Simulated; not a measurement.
All-electron atom: No+ in [Rn] 5f14 7s(up 1, down 0) (the NIST ground configuration). Calculated with a radial shooting solver on a logarithmic mesh with Libxc functionals: non-relativistic Kohn-Sham, PBEsol, spin-polarised, spherical densities, point nucleus; relativity is left out, which matters for an element this heavy.

Unscreened Slater integrals over Kohn-Sham orbitals (eV). They are taken over the spin-up orbitals.

| integral | value |
|---|---|
| F0(7s,7s) | 6.0093 |
| F0(7s,5f) | 7.7368 |
| G3(7s,5f) | 0.25670 |
| F0(7s,6p) | 7.4324 |
| G1(7s,6p) | 0.50608 |
| F0(7s,6s) | 7.5200 |
| G0(7s,6s) | 0.28636 |
| F0(5f,5f) | 25.538 |
| F2(5f,5f) | 12.680 |
| F4(5f,5f) | 8.3019 |
| F6(5f,5f) | 6.1078 |
| F0(5f,6p) | 17.260 |
| F2(5f,6p) | 6.5800 |
| G2(5f,6p) | 3.4259 |
| G4(5f,6p) | 2.6231 |
| F0(5f,6s) | 19.003 |
| G3(5f,6s) | 3.8936 |
| F0(6p,6p) | 14.538 |
| F2(6p,6p) | 7.9255 |
| F0(6p,6s) | 15.407 |
| G1(6p,6s) | 10.571 |
| F0(6s,6s) | 16.491 |

Cost: the run behind this took 0.26 s of wall time on one thread (processor not recorded).
